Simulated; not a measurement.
Effect of the nuclear size on the berkelium ion Bk+, [Rn] 5f9 7s1. All-electron calculation, Dirac Kohn-Sham, BLYP, spin-unpolarised, spherical densities, finite nucleus; open shells are shared between the two j in proportion to 2j + 1; Fermi nuclear charge, rms radius 5.82 fm. Program: a radial shooting solver on a logarithmic mesh with Libxc functionals. The rms radius is varied about that value; shifts are against it.

| rms radius (fm) | total energy shift (eV) | density at nucleus (e/bohr^3) | 1s1/2 shift (meV) | 2s1/2 shift (meV) | 6s1/2 shift (meV) | 6p1/2 shift (meV) | 7s1/2 shift (meV) | 5f7/2 shift (meV) | 7p1/2 (empty) shift (meV) |
|---|---|---|---|---|---|---|---|---|---|
| 4.8674 | -179 | 1.06e+07 | -68300 | -12200 | -41.0 | -1.33 | -3.73 | 4.04 | 0.445 |
| 5.3501 | -89.5 | 9.977e+06 | -34100 | -6070 | -20.4 | -0.665 | -1.86 | 2.01 | 0.222 |
| 5.8153 | 0 | 9.456e+06 | 0.000 | 0.000 | 0.000 | 0.000 | 0.000 | 0.000 | 0.000 |
| 6.1177 | 59.6 | 9.153e+06 | 22700 | 4040 | 13.6 | 0.446 | 1.24 | -1.34 | -0.147 |
| 7.24 | 290 | 8.209e+06 | 110000 | 19600 | 66.1 | 2.19 | 6.01 | -6.53 | -0.714 |

Slopes of the eigenvalues against <r^2> in GHz/fm^2, as finite differences over the two radii next to the reference (eigenvalue slopes, not the field-shift constants of lines): 1s1/2 1560000, 2s1/2 278000, 6s1/2 935, 6p1/2 30.5, 7s1/2 85.0, 5f7/2 -92.2, 7p1/2 (empty) -10.1.

Run times: 5 timed runs behind this took 0.17 to 0.22 s of wall time each (median 0.21 s), on one thread (processor not recorded).
